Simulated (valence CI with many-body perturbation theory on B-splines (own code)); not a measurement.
# At LXXX: calculated level list

Computed by valence CI with perturbative core correlation (CI+MBPT): four valence electrons over a frozen Dirac-Fock core [He], a basis of 11 s, 11 p, 10 d, 8 f, 5 g, 2 h functions for each j, with the one-electron correlation potential Σ1 (screened to all orders), the two-electron term Σ2, the three-electron term Σ3, Breit, model QED; selected single and double excitations, second order for the rest, scaled by the run's own slope (own B-spline code, finite nucleus).

The last digits are not significant, and no measured levels were compared; by estimate large intervals hold to a few tenths of a per cent, small ones and those within an open d or f shell to about a per cent. Among the levels kept, up to 1100 cm⁻¹ of a level comes from second order outside the variational space, and about a tenth of that is noise between levels of different J, which matters for small intervals.

Levels 91 to 135 of 184, with energies above the lowest level, (2s^2 2p1/2^2) J=0. "Leading %" is the weight of the configuration and term that name the level; weights of strongly mixed levels are sums over their largest components and can fall short. In the jj column 3d3/2^4 stands for four electrons in 3d with j = 3/2.

```
No.  Configuration  Term  J  E (eV)  Leading %    Second component                    Leading jj      g
 91      2s 2p2 3p   3D°  3   18635         47  33 % 2s 2p2 3p 3F°   2s 2p1/2 2p3/2 3p3/2 (98 %)  1.158
 92      2s 2p2 3d    3D  3   18643         33   28 % 2s 2p2 3d 3F   2s 2p1/2 2p3/2 3d3/2 (99 %)  1.215
 93      2s 2p2 3d    3D  2   18652         35   18 % 2s 2p2 3d 5P  2s 2p1/2 2p3/2 3d3/2 (100 %)  1.286
 94      2s 2p2 3p   3P°  0   18652         79  20 % 2s 2p2 3p 1S°  2s 2p1/2 2p3/2 3p3/2 (100 %)       
 95      2s 2p2 3p   1D°  2   18655         43  21 % 2s 2p2 3p 3D°   2s 2p1/2 2p3/2 3p3/2 (99 %)  1.083
 96      2s 2p2 3p   3S°  1   18657         33  25 % 2s 2p2 3p 3D°   2s 2p1/2 2p3/2 3p3/2 (99 %)  1.369
 97      2s 2p2 3d    3P  1   18663         34   29 % 2s 2p2 3d 5P  2s 2p1/2 2p3/2 3d3/2 (100 %)  1.708
 98      2s 2p2 3p   3P°  1   18665         49  27 % 2s 2p2 3p 1P°   2s 2p1/2 2p3/2 3p3/2 (99 %)  1.170
 99      2s 2p2 3d    3F  2   18718         69    8 % 2s 2p2 3d 3P   2s 2p1/2 2p3/2 3d3/2 (98 %)  0.832
100      2s 2p2 3d    3G  3   18722         48   25 % 2s 2p2 3d 1F  2s 2p1/2 2p3/2 3d3/2 (100 %)  0.876
101      2s 2p2 3d    3D  1   18728         37   24 % 2s 2p2 3d 1P   2s 2p1/2 2p3/2 3d3/2 (98 %)  0.669
102      2s 2p2 3d    3F  2   18749         31   20 % 2s 2p2 3d 1D   2s 2p1/2 2p3/2 3d3/2 (99 %)  0.969
103      2s 2p2 3d    3D  1   18749         50   20 % 2s 2p2 3d 3P   2s 2p1/2 2p3/2 3d3/2 (98 %)  0.896
104      2s 2p2 3d    3P  0   18761         79   21 % 2s 2p2 3d 1S   2s 2p1/2 2p3/2 3d3/2 (99 %)       
105      2s 2p2 3d    5D  4   18779         44   37 % 2s 2p2 3d 5F  2s 2p1/2 2p3/2 3d5/2 (100 %)  1.357
106      2s 2p2 3d    3P  2   18810         29   22 % 2s 2p2 3d 3F   2s 2p1/2 2p3/2 3d5/2 (99 %)  1.307
107      2s 2p2 3d    3F  3   18814         40   32 % 2s 2p2 3d 5P   2s 2p1/2 2p3/2 3d5/2 (99 %)  1.296
108      2s 2p2 3d    3G  5   18821         64   36 % 2s 2p2 3d 5F  2s 2p1/2 2p3/2 3d5/2 (100 %)  1.233
109      2s 2p2 3d    3D  1   18837         48   21 % 2s 2p2 3d 3P   2s 2p1/2 2p3/2 3d5/2 (97 %)  1.029
110      2s 2p2 3d    3D  3   18851         58   19 % 2s 2p2 3d 1F   2s 2p1/2 2p3/2 3d5/2 (99 %)  1.239
111      2s 2p2 3d    3F  4   18854         59   21 % 2s 2p2 3d 1G   2s 2p1/2 2p3/2 3d5/2 (99 %)  1.196
112      2s 2p2 3d    1D  2   18861         38   20 % 2s 2p2 3d 3P   2s 2p1/2 2p3/2 3d5/2 (98 %)  1.135
113      2s 2p2 3d    1P  1   18877         42   30 % 2s 2p2 3d 3D   2s 2p1/2 2p3/2 3d5/2 (97 %)  0.976
114      2s 2p2 3d    3P  0   18886         54   43 % 2s 2p2 3d 1S   2s 2p1/2 2p3/2 3d5/2 (98 %)       
115      2s 2p2 3d    3D  3   18923         41   25 % 2s 2p2 3d 3F   2s 2p1/2 2p3/2 3d5/2 (96 %)  1.230
116      2s 2p2 3d    3F  4   18930         47   30 % 2s 2p2 3d 3G  2s 2p1/2 2p3/2 3d5/2 (100 %)  1.104
117      2s 2p2 3d    3P  2   18946         50   17 % 2s 2p2 3d 3D   2s 2p1/2 2p3/2 3d5/2 (98 %)  1.220
118      2s 2p2 3d    1F  3   18947         43   33 % 2s 2p2 3d 3F   2s 2p1/2 2p3/2 3d5/2 (99 %)  1.062
119      2s 2p2 3d    3P  1   18948         43   25 % 2s 2p2 3d 3S   2s 2p1/2 2p3/2 3d5/2 (99 %)  1.414
120      2s 2p2 3d    3D  2   18952         42   27 % 2s 2p2 3d 1D  2s 2p1/2 2p3/2 3d5/2 (100 %)  1.106
121         2p3 3p    3D  3   18998         48      22 % 2p3 3p 5P    2p1/2^2 2p3/2 3p3/2 (94 %)  1.299
122         2p3 3p    3P  1   18999         33      26 % 2p3 3p 1P    2p1/2^2 2p3/2 3p3/2 (96 %)  1.307
123         2p3 3p    3P  2   19034         44      16 % 2p3 3p 1D    2p1/2^2 2p3/2 3p3/2 (96 %)  1.297
124         2p3 3p    3P  0   19066         67      31 % 2p3 3p 1S    2p1/2^2 2p3/2 3p3/2 (98 %)       
125         2p3 3d   3D°  2   19086         33     19 % 2p3 3d 3F°    2p1/2^2 2p3/2 3d3/2 (99 %)  1.023
126         2p3 3d   3F°  3   19095         27     22 % 2p3 3d 3G°    2p1/2^2 2p3/2 3d3/2 (98 %)  1.047
127         2p3 3d   3D°  1   19101         36     27 % 2p3 3d 3P°    2p1/2^2 2p3/2 3d3/2 (99 %)  1.051
128         2p3 3d   3P°  0   19108         65     23 % 2p3 3d 5D°    2p1/2^2 2p3/2 3d3/2 (99 %)       
129         2p3 3d   3F°  4   19286         52     23 % 2p3 3d 5D°    2p1/2^2 2p3/2 3d5/2 (99 %)  1.223
130         2p3 3d   3D°  2   19301         33     21 % 2p3 3d 3P°    2p1/2^2 2p3/2 3d5/2 (99 %)  1.204
131         2p3 3d   3D°  3   19319         48     15 % 2p3 3d 1F°    2p1/2^2 2p3/2 3d5/2 (98 %)  1.202
132         2p3 3d   3D°  1   19337         31     29 % 2p3 3d 1P°    2p1/2^2 2p3/2 3d5/2 (99 %)  1.085
133      2s2 2p 4s   3P°  0   19538        100                             2s^2 2p1/2 4s (100 %)       
134      2s2 2p 4s   3P°  1   19540         67  33 % 2s2 2p 4s 1P°         2s^2 2p1/2 4s (100 %)  1.292
135      2s2 2p 4p    3D  1   19584         74   22 % 2s2 2p 4p 1P      2s^2 2p1/2 4p1/2 (100 %)  0.623
```

Time and hardware: the calculation behind this took 1.8 min of wall time on one thread of Arm Neoverse V1. The host was shared with other jobs, which can slow a run.
